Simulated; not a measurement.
CH₂BF₂N (`C=NB(F)F`), 7 atoms. Total charge 0; spin multiplicity 1. All runs use 2 threads of an Arm Neoverse V2 on a shared host. Correlated methods freeze the cores.

Q: Give the basis size and wall time and peak host memory of each of these runs. RKS PBE0-D4/def2-QZVPP energy; RKS ωB97M-V/def2-QZVPP energy; RKS BHLYP-D4/def2-TZVPP energy; RHF-CCSD(T)/def2-TZVPP energy; RHF-MP2/def2-QZVPP energy; RKS PBE-QIDH (frozen core)/def2-TZVPP energy; RKS PBE0-D4/def2-SVP energy; RKS PBE0-D4/def2-TZVP frequencies; RKS ωB97X-V/def2-TZVPP energy; RHF-CCSD(T)/def2-SVP energy; RKS PBE0-D4/def2-TZVP relaxation (9 steps); RKS B97M-V/def2-TZVPP energy. (Estimate.)

A: Computed: Other jobs shared the machine, so times are rough.

```json
{"level": "RKS PBE0-D4/def2-SVP", "job": "energy", "functions": "80", "wall time": "0.85 s", "peak host memory (GiB)": "0.35"}
{"level": "RKS BHLYP-D4/def2-TZVPP", "job": "energy", "functions": "183", "wall time": "2.1 s", "peak host memory (GiB)": "0.35"}
{"level": "RHF-CCSD(T)/def2-SVP", "job": "energy", "functions": "80", "wall time": "3.1 s", "peak host memory (GiB)": "0.35"}
{"level": "RKS PBE-QIDH (frozen core)/def2-TZVPP", "job": "energy", "functions": "183", "wall time": "4.4 s", "peak host memory (GiB)": "0.36"}
{"level": "RKS ωB97X-V/def2-TZVPP", "job": "energy", "functions": "183", "wall time": "6.5 s", "peak host memory (GiB)": "0.43"}
{"level": "RKS PBE0-D4/def2-QZVPP", "job": "energy", "functions": "345", "wall time": "7.5 s", "peak host memory (GiB)": "0.89"}
{"level": "RKS B97M-V/def2-TZVPP", "job": "energy", "functions": "183", "wall time": "8 s", "peak host memory (GiB)": "0.23"}
{"level": "RHF-MP2/def2-QZVPP", "job": "energy", "functions": "345", "wall time": "14 s", "peak host memory (GiB)": "1.3"}
{"level": "RKS ωB97M-V/def2-QZVPP", "job": "energy", "functions": "345", "wall time": "16 s", "peak host memory (GiB)": "1.1"}
{"level": "RKS PBE0-D4/def2-TZVP", "job": "relaxation (9 steps)", "functions": "167", "wall time": "28 s", "peak host memory (GiB)": "0.31"}
{"level": "RHF-CCSD(T)/def2-TZVPP", "job": "energy", "functions": "183", "wall time": "71 s", "peak host memory (GiB)": "2"}
{"level": "RKS PBE0-D4/def2-TZVP", "job": "frequencies", "functions": "167", "wall time": "74 s", "peak host memory (GiB)": "0.35"}
```
